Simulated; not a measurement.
Results of a calculation; reference values are marked as such.
Effect of the nuclear size on the seaborgium ion Sg+, [Rn] 5f14 6d3 7s2. Level of theory: Dirac Kohn-Sham, LDA (Slater exchange, Perdew-Wang correlation), spin-unpolarised, spherical densities, finite nucleus; open shells are shared between the two j in proportion to 2j + 1; Fermi nuclear charge, rms radius 5.97 fm (a radial shooting solver on a logarithmic mesh with Libxc functionals). The rms radius is varied about that value; shifts are against it.

rms radius (fm)  total energy shift (eV)  density at nucleus (e/bohr^3)  1s1/2 shift (meV)  2s1/2 shift (meV)  6s1/2 shift (meV)  6p1/2 shift (meV)  7s1/2 shift (meV)  6d5/2 shift (meV)  7p1/2 (empty) shift (meV)
5.0656                              -411                      2.329e+07            -151000             -29900               -121              -7.00              -12.3               6.28                       1.56
5.4057                              -258                      2.211e+07             -94600             -18700              -75.7              -4.40              -7.68               3.93                      0.979
5.9666                                 0                      2.043e+07              0.000              0.000              0.000              0.000              0.000              0.000                      0.000
6.1993                               108                      1.981e+07              39800               7870               31.8               1.86               3.23              -1.65                     -0.410
7.2315                               599                       1.75e+07             220000              43400                175               10.4               17.8              -9.13                      -2.26

Slopes of the eigenvalues against <r^2> in GHz/fm^2, as finite differences over the two radii next to the reference (eigenvalue slopes, not the field-shift constants of lines): 1s1/2 3530000, 2s1/2 698000, 6s1/2 2820, 6p1/2 164, 7s1/2 286, 6d5/2 -147, 7p1/2 (empty) -36.5.

Run times: 5 timed runs behind this needed 0.2 to 0.21 s of wall time each (median 0.2 s), on one thread (processor not recorded).
